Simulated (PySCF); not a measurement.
Members of one series of related molecules.

All values: PBE0/pcSseg-1 (PySCF) at GFN2-xTB geometries, gas phase, one conformer each.

(1) Rank by the highest Hirshfeld charge on any atom, lowest value first.
A. `C(/C)=C1\[C@H](F)C[SiH2]1`
B. `[C@@H]1([C@H](C#C)[SiH2]/C1=C/C)F`
C. `C/C=C1\[SiH2][C@@H](CCl)[C@H]1F`

(2) Rank by dipole moment, highest first.
A. `[CH:1]#[C:2][C@@H:3]1[SiH2:4]/[C:5](=[CH:6]/[CH3:7])[C@H:8]1[F:9]` with C2–C3–Si4–C5 -126°, C3–Si4–C5–C6 -170°, Si4–C5–C8–F9 -128°, C2–C3–C8–C5 131°
B. `[CH3:1]/[CH:2]=[C:3]1\[SiH2:4][C@@H:5]([CH2:6][C:7]#[N:8])[C@@H:9]1[F:10]` with Si4–C5–C6–C7 -67°, C2–C3–Si4–C5 -163°, C3–Si4–C5–C6 -129°, Si4–C5–C9–F10 132°, C2–C3–C9–C5 162°
C. `[H]/[N:7]=[CH:6]\[C@@H:5]1[SiH2:4]/[C:3](=[CH:2]\[CH3:1])[C@H:8]1[F:9]` with Si4–C5–C6–N7 -97°, C2–C3–Si4–C5 -164°, C3–Si4–C5–C6 -129°, Si4–C5–C8–F9 131°, C2–C3–C8–C5 163°
D. `[CH3:1]/[CH:2]=[C:3]1\[SiH2:4][C@@H:5]([O:6][CH3:7])[C@H:8]1[F:9]` with Si4–C5–O6–C7 179°, C2–C3–Si4–C5 159°, C3–Si4–C5–O6 -105°, Si4–C5–C8–F9 -136°, C2–C3–C8–C5 -158°
E. `[CH3:1]/[CH:2]=[C:3]1\[SiH2:4][CH2:5][C@H:6]1[F:7]` with C2–C3–Si4–C5 165°, C3–Si4–C5–C6 7°, Si4–C5–C6–F7 -130°, C2–C3–C6–C5 -165°
F. `[CH3:1]/[CH:2]=[C:3]1\[SiH2:4][C@@H:5]([O:6][CH2:7][CH3:8])[C@@H:9]1[F:10]` with Si4–C5–O6–C7 -166°, C5–O6–C7–C8 -70°, C2–C3–Si4–C5 -164°, C3–Si4–C5–O6 -128°, Si4–C5–C9–F10 132°, C2–C3–C9–C5 163°

(3) Rank by LUMO energy, highest first.
A. `C/C=C1\[SiH2][C@@H](S[SiH3])[C@H]1F`
B. `C/C=C1\[SiH2][C@@H](OC)[C@H]1F`
C. `C/C=C1\[SiH2][C@@H](CC#N)[C@@H]1F`

Answers

(1) C (+0.325 e), A (+0.335 e), B (+0.353 e).

(2) B (4.22 D), C (3.79 D), A (2.13 D), E (1.76 D), D (1.30 D), F (0.94 D).

(3) B (-0.60 eV), A (-0.75 eV), C (-0.94 eV).

All values together:

| SMILES | change | formula | μ (D) | HOMO (eV) | LUMO (eV) | lowest IAO charge (e) | highest IAO charge (e) | lowest Hirshfeld charge (e) | highest Hirshfeld charge (e) |
| --- | --- | --- | --- | --- | --- | --- | --- | --- | --- |
| C/C=C1\[SiH2]C[C@H]1F | parent | C5H9FSi | 1.76 | -7.42 | -0.60 | -0.560 (C) | +0.706 (Si) | -0.173 (C) | +0.335 (Si) |
| C/C=C1\[SiH2][C@@H](OC)[C@H]1F | H on C replaced by OCH3 | C6H11FOSi | 1.30 | -7.06 | -0.60 | -0.420 (C) | +0.717 (Si) | -0.142 (O) | +0.331 (Si) |
| C/C=C1\[SiH2][C@@H](OCC)[C@@H]1F | H on C replaced by OC2H5 | C7H13FOSi | 0.94 | -7.05 | -0.70 | -0.445 (C) | +0.710 (Si) | -0.149 (O) | +0.332 (Si) |
| C/C=C1/[SiH2][C@@H](C(=O)O)[C@@H]1F | H on C replaced by COOH | C6H9FO2Si | 2.14 | -7.63 | -0.85 | -0.491 (O) | +0.752 (Si) | -0.278 (O) | +0.355 (Si) |
| [H]/N=C\[C@@H]1[SiH2]/C(=C\C)[C@H]1F | H on C replaced by CH=NH | C6H10FNSi | 3.79 | -7.19 | -0.94 | -0.450 (N) | +0.719 (Si) | -0.251 (N) | +0.346 (Si) |
| C/C=C1\[SiH2][C@@H](S[SiH3])[C@H]1F | H on C replaced by SSiH3 | C5H11FSSi2 | 2.28 | -6.74 | -0.75 | -0.470 (C) | +0.722 (Si) | -0.128 (C) | +0.333 (Si) |
| C#C[C@@H]1[SiH2]/C(=C/C)[C@H]1F | H on C replaced by ethynyl | C7H9FSi | 2.13 | -7.23 | -0.80 | -0.432 (C) | +0.746 (Si) | -0.135 (C) | +0.353 (Si) |
| C/C=C1\[SiH2][C@@H](CCl)[C@H]1F | H on C replaced by CH2Cl | C6H10ClFSi | 2.62 | -7.58 | -0.84 | -0.421 (C) | +0.700 (Si) | -0.130 (C) | +0.325 (Si) |
| CC#C[C@@H]1[SiH2]/C(=C/C)[C@@H]1F | H on C replaced by propynyl | C8H11FSi | 1.51 | -6.66 | -0.71 | -0.433 (C) | +0.743 (Si) | -0.121 (C) | +0.345 (Si) |
| C=C(C)[C@@H]1[SiH2]/C(=C\C)[C@H]1F | H on C replaced by isopropenyl | C8H13FSi | 2.11 | -6.72 | -0.67 | -0.425 (C) | +0.701 (Si) | -0.128 (C) | +0.334 (Si) |
| C/C=C1/[SiH2][C@@H](CO)[C@H]1F | H on C replaced by CH2OH | C6H11FOSi | 2.04 | -7.44 | -0.66 | -0.547 (O) | +0.711 (Si) | -0.227 (O) | +0.328 (Si) |
| C/C=C1\[SiH2][C@@H](CC#N)[C@@H]1F | H on C replaced by CH2CN | C7H10FNSi | 4.22 | -7.73 | -0.94 | -0.421 (C) | +0.703 (Si) | -0.233 (N) | +0.338 (Si) |

Conformers: `[CH3:1]/[CH:2]=[C:3]1\[SiH2:4][CH2:5][C@H:6]1[F:7]` with C2–C3–Si4–C5 165°, C3–Si4–C5–C6 7°, Si4–C5–C6–F7 -130°, C2–C3–C6–C5 -165°; `[CH3:1]/[CH:2]=[C:3]1\[SiH2:4][C@@H:5]([O:6][CH3:7])[C@H:8]1[F:9]` with Si4–C5–O6–C7 179°, C2–C3–Si4–C5 159°, C3–Si4–C5–O6 -105°, Si4–C5–C8–F9 -136°, C2–C3–C8–C5 -158°; `[CH3:1]/[CH:2]=[C:3]1\[SiH2:4][C@@H:5]([O:6][CH2:7][CH3:8])[C@@H:9]1[F:10]` with Si4–C5–O6–C7 -166°, C5–O6–C7–C8 -70°, C2–C3–Si4–C5 -164°, C3–Si4–C5–O6 -128°, Si4–C5–C9–F10 132°, C2–C3–C9–C5 163°; `[CH3:1]/[CH:2]=[C:3]1/[SiH2:4][C@@H:5]([C:6](=[O:7])[OH:8])[C@@H:9]1[F:10]` with Si4–C5–C6–O7 81°, C5–C6–O8–H 178°; `[H]/[N:7]=[CH:6]\[C@@H:5]1[SiH2:4]/[C:3](=[CH:2]\[CH3:1])[C@H:8]1[F:9]` with Si4–C5–C6–N7 -97°, C2–C3–Si4–C5 -164°, C3–Si4–C5–C6 -129°, Si4–C5–C8–F9 131°, C2–C3–C8–C5 163°; `[CH3:1]/[CH:2]=[C:3]1\[SiH2:4][C@@H:5]([S:6][SiH3:7])[C@H:8]1[F:9]` with Si4–C5–S6–Si7 161°, C2–C3–Si4–C5 157°, C3–Si4–C5–S6 -103°, Si4–C5–C8–F9 -139°, C2–C3–C8–C5 -156°; `[CH:1]#[C:2][C@@H:3]1[SiH2:4]/[C:5](=[CH:6]/[CH3:7])[C@H:8]1[F:9]` with C2–C3–Si4–C5 -126°, C3–Si4–C5–C6 -170°, Si4–C5–C8–F9 -128°, C2–C3–C8–C5 131°; `[CH3:1]/[CH:2]=[C:3]1\[SiH2:4][C@@H:5]([CH2:6][Cl:7])[C@H:8]1[F:9]` with Si4–C5–C6–Cl7 -67°, C2–C3–Si4–C5 164°, C3–Si4–C5–C6 -106°, Si4–C5–C8–F9 -131°, C2–C3–C8–C5 -164°; `[CH2:1]=[C:2]([CH3:3])[C@@H:4]1[SiH2:5]/[C:6](=[CH:7]\[CH3:8])[C@H:9]1[F:10]` with C1–C2–C4–Si5 -111°, C2–C4–Si5–C6 -133°, C4–Si5–C6–C7 -163°, Si5–C6–C9–F10 -131°, C2–C4–C9–C6 136°; `[CH3:1]/[CH:2]=[C:3]1/[SiH2:4][C@@H:5]([CH2:6][OH:7])[C@H:8]1[F:9]` with Si4–C5–C6–O7 -60°, C5–C6–O7–H -61°, C2–C3–Si4–C5 169°, C3–Si4–C5–C6 -109°, Si4–C5–C8–F9 -131°, C2–C3–C8–C5 -168°; `[CH3:1]/[CH:2]=[C:3]1\[SiH2:4][C@@H:5]([CH2:6][C:7]#[N:8])[C@@H:9]1[F:10]` with Si4–C5–C6–C7 -67°, C2–C3–Si4–C5 -163°, C3–Si4–C5–C6 -129°, Si4–C5–C9–F10 132°, C2–C3–C9–C5 162°.

**Question.** Give the shifts from the parent, `C/C=C1\[SiH2]C[C@H]1F`.

**Answer.** 
```csv
SMILES,change in μ (D),change in HOMO (eV),change in LUMO (eV)
C/C=C1\[SiH2][C@@H](OC)[C@H]1F,-0.46,+0.36,0.00
C/C=C1\[SiH2][C@@H](OCC)[C@@H]1F,-0.82,+0.37,-0.10
C/C=C1/[SiH2][C@@H](C(=O)O)[C@@H]1F,+0.38,-0.21,-0.25
[H]/N=C\[C@@H]1[SiH2]/C(=C\C)[C@H]1F,+2.03,+0.23,-0.34
C/C=C1\[SiH2][C@@H](S[SiH3])[C@H]1F,+0.52,+0.68,-0.15
C#C[C@@H]1[SiH2]/C(=C/C)[C@H]1F,+0.37,+0.19,-0.20
C/C=C1\[SiH2][C@@H](CCl)[C@H]1F,+0.86,-0.16,-0.24
CC#C[C@@H]1[SiH2]/C(=C/C)[C@@H]1F,-0.25,+0.76,-0.11
C=C(C)[C@@H]1[SiH2]/C(=C\C)[C@H]1F,+0.35,+0.70,-0.07
C/C=C1/[SiH2][C@@H](CO)[C@H]1F,+0.28,-0.02,-0.06
C/C=C1\[SiH2][C@@H](CC#N)[C@@H]1F,+2.46,-0.31,-0.34
```

Cost: 12 timed runs behind this (PBE0/pcSseg-1 NMR shielding; inputs of 16 to 23 atoms) took 41 s to 1.8 min of wall time each (median 54 s), on one thread of Arm Neoverse N1 or Arm Neoverse V1. The hosts were shared, so the times are rough.
